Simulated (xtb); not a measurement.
H$_{4}$PSi, charge -1, singlet, at a GFN2-xTB geometry of the parent state (a state made from the parent by changing its charge); GFN0-xTB (xtb).

xtb was given this input:
```
$ xtb mol.xyz --gfn 0 --chrg -1 --uhf 0 --json

# file mol.xyz
6

Si    -1.04911466    -0.40052043     0.01885500
P      1.01373706     0.41956451    -0.01677794
H     -1.74804904     0.06851388     1.21970474
H     -1.78134464     0.04611188    -1.17066313
H      1.52574753    -0.40525435     0.97006761
H      1.48519536    -0.39555289    -1.03141021
```

Output, abridged:

```
   ID    Z sym.   atoms
    1   14 Si     1
    2   15 P      2
    3    1 H      3-6

           -------------------------------------------------
          |                Calculation Setup                |
           -------------------------------------------------

           -------------------------------------------------
          |                 G F N 0 - x T B                 |
           -------------------------------------------------

          ...................................................
          :                      SETUP                      :
          :.................................................:
          :  # basis functions                  28          :
          :  # atomic orbitals                  26          :
          :  # shells                           14          :
          :  # electrons                        14          :
          :  electronic temp.          300.0000000     K    :
          :  accuracy                    1.0000000          :
          :  -> integral cutoff          0.2500000E+02      :
          :  -> integral neglect         0.1000000E-07      :
          ...................................................

         :::::::::::::::::::::::::::::::::::::::::::::::::::::
         ::                     SUMMARY                     ::
         :::::::::::::::::::::::::::::::::::::::::::::::::::::
         :: total energy              -7.781121156168 Eh    ::
         :: gradient norm              0.026389313641 Eh/a0 ::
         :: HOMO-LUMO gap              2.084231088216 eV    ::
         ::.................................................::
         :: H0 energy                 -6.762699428943 Eh    ::
         :: repulsion energy           0.058197971820 Eh    ::
         :: electrostat energy        -1.074916106849 Eh    ::
         :: -> Gsolv                   0.000000000000 Eh    ::
         ::    -> Gsasa                0.000000000000 Eh    ::
         ::    -> Gshift               0.000000000000 Eh    ::
         :: dispersion energy         -0.001703592196 Eh    ::
         :: short-range corr.          0.000000000000 Eh    ::
         :: add. restraining           0.000000000000 Eh    ::
         :: total charge              -1.000000000000 e     ::
         :::::::::::::::::::::::::::::::::::::::::::::::::::::

           -------------------------------------------------
          |                Property Printout                |
           -------------------------------------------------

    * Orbital Energies and Occupations

         #    Occupation            Energy/Eh            Energy/eV
      -------------------------------------------------------------
         1        2.0000           -0.6348910             -17.2763
         2        2.0000           -0.5940485             -16.1649
         3        2.0000           -0.5026738             -13.6785
         4        2.0000           -0.4741913             -12.9034
         5        2.0000           -0.4559236             -12.4063
         6        2.0000           -0.4021994             -10.9444
         7        2.0000           -0.3174222              -8.6375 (HOMO)
         8                         -0.2408281              -6.5533 (LUMO)
         9                         -0.2379839              -6.4759
        10                         -0.2165531              -5.8927
        11                         -0.1664332              -4.5289
        12                         -0.1285385              -3.4977
        13                         -0.1128794              -3.0716
        14                         -0.1020066              -2.7757
        15                         -0.0994587              -2.7064
        16                         -0.0743981              -2.0245
        17                         -0.0700823              -1.9070
        18                         -0.0479032              -1.3035
       ...                                ...                  ...
        26                          0.9275158              25.2390
      -------------------------------------------------------------
                  HL-Gap            0.0765941 Eh            2.0842 eV
             Fermi-level            0.0000000 Eh            0.0000 eV

     #   Z          covCN         q      C6AA      α(0)
     1  14 Si       2.765     0.254   211.599    31.179
     2  15 P        2.885    -0.072   167.285    23.183
     3   1 H        0.917    -0.344    31.828     8.824
     4   1 H        0.917    -0.343    31.726     8.810
     5   1 H        0.977    -0.248    15.209     6.094
     6   1 H        0.977    -0.248    15.154     6.083

 Mol. C6AA /au·bohr⁶  :       2139.828752
 Mol. C8AA /au·bohr⁸  :      80648.152198
 Mol. α(0) /au        :         84.172491

Wiberg/Mayer (AO) data.
largest (>0.10) Wiberg bond orders for each atom

 ---------------------------------------------------------------------------
     #   Z sym  total        # sym  WBO       # sym  WBO       # sym  WBO
 ---------------------------------------------------------------------------
     1  14 Si   3.156 --     2 P    1.224     3 H    0.921     4 H    0.921
     2  15 P    3.180 --     1 Si   1.224     6 H    0.950     5 H    0.950
     3   1 H    0.958 --     1 Si   0.921
     4   1 H    0.958 --     1 Si   0.921
     5   1 H    0.987 --     2 P    0.950
     6   1 H    0.987 --     2 P    0.950
 ---------------------------------------------------------------------------

Topologies differ in total number of bonds
Writing topology from bond orders to xtbtopo.mol

 dipole moment from electron density (au)
     X       Y       Z
   1.9198   0.4753  -0.0343  total (Debye):    5.028

           -------------------------------------------------
          | TOTAL ENERGY               -7.781121156168 Eh   |
          | GRADIENT NORM               0.026389313641 Eh/α |
          | HOMO-LUMO GAP               2.084231088216 eV   |
           -------------------------------------------------

normal termination of xtb
```
